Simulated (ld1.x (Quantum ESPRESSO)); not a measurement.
Pseudopotential generation for Ra (Z = 88): TM, LDA (PZ), non-relativistic.

ld1.x (Quantum ESPRESSO) 7.5 input, shortened:

```
&input
   title='Ra', zed=88., rel=0, dft='PZ', iswitch=3,
   config='[Rn] 6d0 7s2 7p0'
 /
 &inputp
   pseudotype=2, tm=.true., lloc=-1, rcloc=2.55,
   nlcc=.true.
 /
3
7S  1  0   2.00   0.00  4.20  4.20  0.0
7P  2  1   0.00   0.00  3.40  3.40  0.0
6D  3  2   0.00   0.00  4.20  4.20  0.0
 &test
   configts(1)='6d0 7s2 7p0'
 /
```

- Cutoffs needed: 6 Ry and 6 Ry (the cutoffs (Ry, on a coarse ladder) from which the occupation-weighted sum of valence levels, in a spherical-Bessel basis at the reference potential, stays within 10 and 1 mRy of its value at 400 Ry) The cutoffs count occupied waves only; the empty 7p level needs 21 Ry at the loose tolerance.
- Ghost test: ghost states, extra bound levels that the all-electron valence spectrum of the same l lacks: s at -53.0 eV, p at -10.9 eV; a true bound ghost makes a file unfit for plane-wave use (spherical-Bessel basis up to 400 Ry, 20 bohr box)
- Largest excitation error: -32 meV (all-electron minus pseudo) for 6d1 7s0 7p0, out of 7 test configurations

Timing: the run behind this took 1.9 s of wall time on one thread (processor not recorded).
